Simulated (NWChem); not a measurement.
System: C₃H₆O₂; SMILES CC1OCO1

NWChem input:

```
start job
memory heap 200 mb stack 900 mb global 1100 mb
geometry units angstroms noautosym nocenter noautoz
  C      0.268967    -1.747715     0.000000
  C     -0.443212    -0.427352     0.000000
  O     -0.035472     0.466082    -1.024547
  C      0.268753     1.383236     0.000000
  O     -0.035472     0.466082     1.024547
  H      1.356499    -1.590032     0.000000
  H     -0.014016    -2.325064     0.892748
  H     -0.014016    -2.325064    -0.892748
  H     -1.545868    -0.566815     0.000000
  H      1.326601     1.712989     0.000000
  H     -0.398118     2.270807     0.000000
end
basis spherical
  C library 6-31g*
  O library 6-31g*
  H library 6-31g*
end
dft
  xc hfexch
  iterations 150
  mulliken
end
task dft energy
esp
  recalculate
  probe 0.07
  range 0.3
  factor 1.0
  spacing 0.02
end
task esp
```

Parts of the log:

```
             Northwest Computational Chemistry Package (NWChem) 7.3.0
             --------------------------------------------------------

                             Geometry "geometry" -> ""
                             -------------------------

 Output coordinates in angstroms (scale by  1.889725989 to convert to a.u.)

  No.       Tag          Charge          X              Y              Z
 ---- ---------------- ---------- -------------- -------------- --------------
    1 C                    6.0000     0.26896700    -1.74771500     0.00000000
    2 C                    6.0000    -0.44321200    -0.42735200     0.00000000
    3 O                    8.0000    -0.03547200     0.46608200    -1.02454700
    4 C                    6.0000     0.26875300     1.38323600     0.00000000
    5 O                    8.0000    -0.03547200     0.46608200     1.02454700
    6 H                    1.0000     1.35649900    -1.59003200     0.00000000
    7 H                    1.0000    -0.01401600    -2.32506400     0.89274800
    8 H                    1.0000    -0.01401600    -2.32506400    -0.89274800
    9 H                    1.0000    -1.54586800    -0.56681500     0.00000000
   10 H                    1.0000     1.32660100     1.71298900     0.00000000
   11 H                    1.0000    -0.39811800     2.27080700     0.00000000

 Effective nuclear repulsion energy (a.u.)     192.2177867433

  xc_inp: hfexch multiplicative factor not found.

                                 NWChem DFT Module
                                 -----------------

 Summary of "ao basis" -> "ao basis" (spherical)
 ------------------------------------------------------------------------------
       Tag                 Description            Shells   Functions and Types
 ---------------- ------------------------------  ------  ---------------------
 C                           6-31g*                  6       14   3s2p1d
 O                           6-31g*                  6       14   3s2p1d
 H                           6-31g*                  2        2   2s

            General Information
            -------------------
          SCF calculation type: DFT
          Wavefunction type:  closed shell.
          No. of atoms     :    11
          No. of electrons :    40
           Alpha electrons :    20
            Beta electrons :    20
          Charge           :     0
          Spin multiplicity:     1
          Use of symmetry is: off; symmetry adaption is: off
          Maximum number of iterations: 150
          AO basis - number of functions:    82
                     number of shells:    42
          Convergence on energy requested:  1.00D-06
          Convergence on density requested:  1.00D-05
          Convergence on gradient requested:  5.00D-04

              XC Information
              --------------
                     Hartree-Fock (Exact) Exchange  1.000

      Superposition of Atomic Density Guess
      -------------------------------------

 Sum of atomic energies:        -265.47886214

      Non-variational initial energy
      ------------------------------

 Total energy =    -268.346349
 1-e energy   =    -742.664514
 2-e energy   =     282.100378
 HOMO         =      -0.278084
 LUMO         =       0.120342

     ---------------------------------------------
      Total Density - Mulliken Population Analysis
     ---------------------------------------------

    Atom       Charge   Shell Charges
 -----------   ------   -------------------------------------------------------
    1 C    6     6.71   2.00  0.73  2.08  0.67  1.22  0.03
    2 C    6     5.34   2.00  0.67  1.54  0.47  0.58  0.09
    3 O    8     8.76   2.00  0.93  3.04  0.94  1.82  0.02
    4 C    6     5.56   2.00  0.68  1.59  0.54  0.67  0.09
    5 O    8     8.76   2.00  0.93  3.04  0.94  1.82  0.02
    6 H    1     0.78   0.46  0.31
    7 H    1     0.76   0.46  0.31
    8 H    1     0.76   0.46  0.31
    9 H    1     0.86   0.49  0.36
   10 H    1     0.85   0.49  0.36
   11 H    1     0.85   0.49  0.36

   convergence    iter        energy       DeltaE   RMS-Dens  Diis-err
 ---------------- ----- ----------------- --------- --------- ---------
 d= 0,ls=0.0,diis     1   -266.6666981325 -4.59D+02  7.30D-03  8.81D-01
 d= 0,ls=0.0,diis     2   -266.7502274257 -8.35D-02  2.91D-03  2.39D-01
 d= 0,ls=0.0,diis     3   -266.7727841123 -2.26D-02  8.68D-04  6.75D-03
 d= 0,ls=0.0,diis     4   -266.7738670181 -1.08D-03  2.66D-04  4.03D-04
 d= 0,ls=0.0,diis     5   -266.7739289935 -6.20D-05  1.02D-04  2.37D-05
  Resetting Diis
 d= 0,ls=0.0,diis     6   -266.7739348304 -5.84D-06  2.54D-05  1.16D-06
 d= 0,ls=0.0,diis     7   -266.7739351664 -3.36D-07  3.02D-06  4.96D-08

         Total DFT energy =     -266.773935166415
      One electron energy =     -745.315804190576
           Coulomb energy =      320.544068672584
    Exchange-Corr. energy =      -34.219986391773
 Nuclear repulsion energy =      192.217786743350

 Numeric. integr. density =        0.000000000000

                       DFT Final Molecular Orbital Analysis
                       ------------------------------------

 Vector   18  Occ=2.000000D+00  E=-5.080320D-01
              MO Center=  2.5D-02,  4.1D-01,  5.6D-14, r^2= 1.8D+00
   Bfn.  Coefficient  Atom+Function         Bfn.  Coefficient  Atom+Function
  ----- ------------  ---------------      ----- ------------  ---------------
    31      0.364530   3 O  px               59     -0.364530   5 O  px
    35      0.281997   3 O  px               63     -0.281997   5 O  px
    33     -0.214559   3 O  pz               61     -0.214559   5 O  pz
    37     -0.162153   3 O  pz               65     -0.162153   5 O  pz
    32     -0.152758   3 O  py               60      0.152758   5 O  py

 Vector   19  Occ=2.000000D+00  E=-4.922240D-01
              MO Center= -8.6D-02,  3.5D-01, -5.1D-15, r^2= 2.1D+00
   Bfn.  Coefficient  Atom+Function         Bfn.  Coefficient  Atom+Function
  ----- ------------  ---------------      ----- ------------  ---------------
    33      0.382221   3 O  pz               61      0.382221   5 O  pz
    37      0.297455   3 O  pz               65      0.297455   5 O  pz
    31      0.196323   3 O  px               59     -0.196323   5 O  px
    19     -0.166098   2 C  pz               35      0.153391   3 O  px
    63     -0.153391   5 O  px               47     -0.143047   4 C  pz

 Vector   20  Occ=2.000000D+00  E=-4.049656D-01
              MO Center= -8.3D-02,  4.4D-01, -1.9D-13, r^2= 2.8D+00
   Bfn.  Coefficient  Atom+Function         Bfn.  Coefficient  Atom+Function
  ----- ------------  ---------------      ----- ------------  ---------------
    31      0.329696   3 O  px               59      0.329696   5 O  px
    35      0.276315   3 O  px               63      0.276315   5 O  px
    78      0.200622   9 H  s                82      0.200930  11 H  s
    17     -0.183358   2 C  px               80     -0.182325  10 H  s
    45     -0.180370   4 C  px                4     -0.169239   1 C  py

 Vector   21  Occ=0.000000D+00  E= 2.447694D-01
              MO Center= -1.4D-02,  3.2D-01, -1.8D-11, r^2= 3.9D+00
   Bfn.  Coefficient  Atom+Function         Bfn.  Coefficient  Atom+Function
  ----- ------------  ---------------      ----- ------------  ---------------
    51      0.879139   4 C  pz               34      0.865028   3 O  s
    62     -0.865028   5 O  s                23      0.683483   2 C  pz
    74     -0.438892   7 H  s                76      0.438892   8 H  s
    19      0.297544   2 C  pz               37      0.269778   3 O  pz
    47      0.269649   4 C  pz               65      0.269778   5 O  pz

[...]

                     NWChem Electrostatic Potential Fit Module
                     -----------------------------------------

 Atom parameters

 Number of atoms is                                   11
 Number of basis functions is                         82

 Grid parameters

 Maximum number of grid points is                  40571
 Number of grid points is                          40570
 Grid range                                     0.300000 nm
 Grid spacing                                   0.020000 nm
 Probe radius                                   0.070000 nm
 Atom radius factor                             1.000000

 Atomic radii

    1    0.100000
    6    0.147000
    8    0.136000
 FASTESP  F
  using M.O. file = ./job.movecs

    Atom              Coordinates                           Charge

                                                  ESP

    1 C     0.026897   -0.174772    0.000000   -0.313835
    2 C    -0.044321   -0.042735    0.000000    0.950794
    3 O    -0.003547    0.046608   -0.102455   -0.697560
    4 C     0.026875    0.138324    0.000000    0.753687
    5 O    -0.003547    0.046608    0.102455   -0.697935
    6 H     0.135650   -0.159003    0.000000    0.087030
    7 H    -0.001402   -0.232506    0.089275    0.064877
    8 H    -0.001402   -0.232506   -0.089275    0.064981
    9 H    -0.154587   -0.056682    0.000000   -0.106952
   10 H     0.132660    0.171299    0.000000   -0.043809
   11 H    -0.039812    0.227081    0.000000   -0.061279
                                            ------------
                                                0.000000

 Dipole moment                                  0.113188

 Quadrupole moment Qxx                          2.207216
                   Qyy                         10.533247
                   Qzz                        -12.740463

 RMS deviation kJ/mol                           0.051126

 RRMS %                                        26.868548
```

Level: Hartree-Fock/6-31G* (spherical d). Geometry: optimised at PBE0/def2-SVP.
